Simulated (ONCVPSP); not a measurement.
**astatine (At): one change to an ONCV potential, before and after**

ONCVPSP 4.0.1 input, shortened (lines: element, Z, core and valence counts, functional; n l f; lmax; l rc ep ncon nbas qcut; lloc lpopt rc5 dvloc0; l nproj debl; icmod fcfact rcfact), PBEsol, scalar-relativistic:

```
  At 85.00   12    3  -116133      upf
    1    0    2.00
    2    0    2.00
    2    1    6.00
    3    0    2.00
    3    1    6.00
    3    2   10.00
    4    0    2.00
    4    1    6.00
    4    2   10.00
    4    3   14.00
    5    0    2.00
    5    1    6.00
    5    2   10.00
    6    0    1.75
    6    1    5.25
    2
    0    1.80    0.00    3    8    2.80
    1    1.75    0.00    4    8    3.80
    2    1.20    0.00    4    8    6.70
    4    5    0.95    4.00
    0    2    1.20
    1    2    0.70
    2    1    2.10
    0    0.00    0.00
```

Change: s: qcut 2.9; p: qcut 4; d: qcut 7.

Cutoffs: the cutoffs (Ha) at which the residual kinetic energy of the hardest occupied pseudo-wave falls to 1 and 0.1 mHa per electron; they do not see the model core or the augmentation charge, which bear on the density cutoff. Errors are all-electron minus pseudo energies relative to the spin-unpolarised reference configuration.

Predict the effect on cutoff, ghosts and configuration errors.

The potential gets softer (56 Ha and 138 Ha → 54 Ha and 90 Ha); both files keep a bound ghost (p, s); the errors of the 4 common tests hardly move.

| quantity | base | changed |
| --- | --- | --- |
| cutoff, loose | 56 Ha | 54 Ha |
| cutoff, tight | 138 Ha | 90 Ha |
| loose cutoff by channel | s 56 Ha, p 35 Ha, d 47 Ha | s 54 Ha, p 36 Ha, d 38 Ha |
| bound ghosts | s, p | s, p |
| GHOST(+) flags under 300 eV | s at 108.1 eV | s at 107.8 eV |
| error for 5d10 6s2 6p5, meV [ΔE -3.20 eV] | -2.0 | -1.8 |
| error for 5d10 6s2 6p4, meV [ΔE 7.32 eV] | -8.6 | -8.3 |
| error for 5d10 6s2 6p3, meV [ΔE 26.08 eV] | -21 | -21 |
| error for 5d9 6s2 6p6, meV [ΔE 31.51 eV] | -173 | -178 |
| s: phases at 1.83 bohr within 0.05 rad from the reference energy up to (Ha; the scan ends near 5) | 3.3 | 3.3 |
| p: phases at 1.77 bohr within 0.05 rad from the reference energy up to (Ha; the scan ends near 5) | to the end of the scan | to the end of the scan |
| d: phases at 1.22 bohr within 0.05 rad from the reference energy up to (Ha; the scan ends near 5) | 4.7 | 4.6 |

 A true bound ghost makes a file unfit for plane-wave use even where its test errors are small: the radial tests pick states by their node count and pass the ghost by.

Two timed runs behind this took 4.6 s of wall time each, on one thread (processor not recorded).
